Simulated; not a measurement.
`C=C(Br)N[SiH3]` + `[AlH2][SH]` → `[AlH2][S][SiH3]` + `C=C(N)Br`  (ligand exchange at the Si–N bond)

Program: an electronic-structure code. Geometries: PBE0-D4/def2-TZVP. ΔE: electronic, gas phase. CCSD(T)/CBS is the MP2 limit (def2-TZVPP, def2-QZVPP) plus CCSD(T) − MP2 in def2-TZVPP, frozen cores. This one scheme is used for every species. DFT in def2-TZVPP. B3LYP here is the variant with VWN-RPA as its local correlation; programs differ in this. For Br outer-core shells are correlated without core-valence functions, which leaves a few kJ/mol of doubt a bond. Scalar relativity is left out up to krypton. One conformer a species, not always the lowest.

```csv
level,ΔE (kcal/mol),difference from CCSD(T)/CBS
PBE-D4,-4.2,-1.9
r2SCAN-D4,-3.6,-1.3
PBE0-D4,-4.2,-1.9
B3LYP-D4,-1.8,0.5
ωB97M-V,-2.5,-0.2
B2PLYP,-2.0,0.3
PBE,-4.5,-2.2
r2SCAN,-3.7,-1.4
PBE0,-4.5,-2.2
B3LYP,-2.2,0.1
HF/def2-TZVPP,-1.8,0.5
MP2/def2-TZVPP,-2.1,0.2
CCSD/def2-TZVPP,-1.6,0.7
CCSD(T)/def2-TZVPP,-1.7,0.6
HF/def2-QZVPP,-1.6,0.7
MP2/CBS(def2),-2.7,-0.4
CCSD(T)/CBS,-2.3,0
```

Largest T1 diagnostic among the species: 0.011.

CCSD(T)/CBS has its own doubt, a few kJ/mol and more with outer-core shells, so smaller differences from it don't rank the levels.

Wall times of runs on species here (5 to 11 atoms): PBE-D4/def2-TZVPP single point (4 runs), 1.6 to 3.4 s each; CCSD(T)/def2-TZVPP single point (4 runs), 5.5 s to 5.9 min each. They ran on 2 to 4 threads of Arm Neoverse V1 or Intel Xeon at 2.8 GHz (where recorded). Some hosts were shared with other jobs. The program was a development build.
